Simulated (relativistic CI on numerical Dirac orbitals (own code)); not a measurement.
# One change at a time: Ra⁴⁷⁺

Base calculation: Dirac-Coulomb-Breit CI, separate exchange-only KLI orbitals for each configuration, model QED, unscaled Slater integrals.

CI space (outside the closed core [Ar] 3d10): 4s2 4p6 4d5, 4s2 4p6 4d4 4f, 4s2 4p5 4d6, 4s 4p6 4d5 4f, 4p6 4d7, 4p5 4d8, 4s2 4p6 4d3 5s2, 4s2 4p6 4d2 4f 5s2, 4s 4p6 4d3 4f 5s2. Double excitations out of closed p, d and f shells are left out; levels of such configurations are missing from the list, as are those of other unlisted configurations, and high levels can miss mixing partners.

The lowest level and the first level of each name with at least 55 % of one term (blank where a level has no safe partner in the second run):

```json
{"Level": "4s2 4p6 4d5 2D_5/2", "Base (cm⁻¹)": "0", "Shift (cm⁻¹)": "0"}
{"Level": "4s2 4p6 4d5 2D_3/2", "Base (cm⁻¹)": "495951", "Shift (cm⁻¹)": "-2"}
{"Level": "4s2 4p6 4d5 4G_9/2", "Base (cm⁻¹)": "710607", "Shift (cm⁻¹)": "+63"}
{"Level": "4s2 4p6 4d5 4D_1/2", "Base (cm⁻¹)": "727741", "Shift (cm⁻¹)": "+58"}
{"Level": "4s2 4p6 4d5 2I_13/2", "Base (cm⁻¹)": "728226", "Shift (cm⁻¹)": "+61"}
{"Level": "4s2 4p6 4d5 2G_7/2", "Base (cm⁻¹)": "775779", "Shift (cm⁻¹)": "+46"}
{"Level": "4s2 4p6 4d5 4F_5/2", "Base (cm⁻¹)": "780247", "Shift (cm⁻¹)": "+43"}
{"Level": "4s2 4p6 4d5 2P_3/2", "Base (cm⁻¹)": "909566", "Shift (cm⁻¹)": "+9"}
{"Level": "4s2 4p5 4d6 4H°_13/2", "Base (cm⁻¹)": "2405348", "Shift (cm⁻¹)": "-482"}
```

At this charge energies of transitions that change n are usually good to better than 1 %, and those within a shell (Δn = 0) to a few per cent.

Question: One thing was changed in a second run, which moved the levels as shown. Which?
A. Breit term removed
B. configuration mixing switched off
C. one mean potential for all configurations
D. QED terms removed

Answer: C. One mean potential for all configurations. One potential for all configurations removes the relaxation of the orbitals, which moves whole configurations and changes the integrals a little.

LS names give the leading component of a level, which can be under half, so a name can repeat, a term be missing and a line seem to break the LS rules.

Cost: of two timed runs behind this, the shorter took 0.83 s of wall time and the longer 1 s, on one thread of Arm Neoverse V2. The hosts were shared with other jobs.
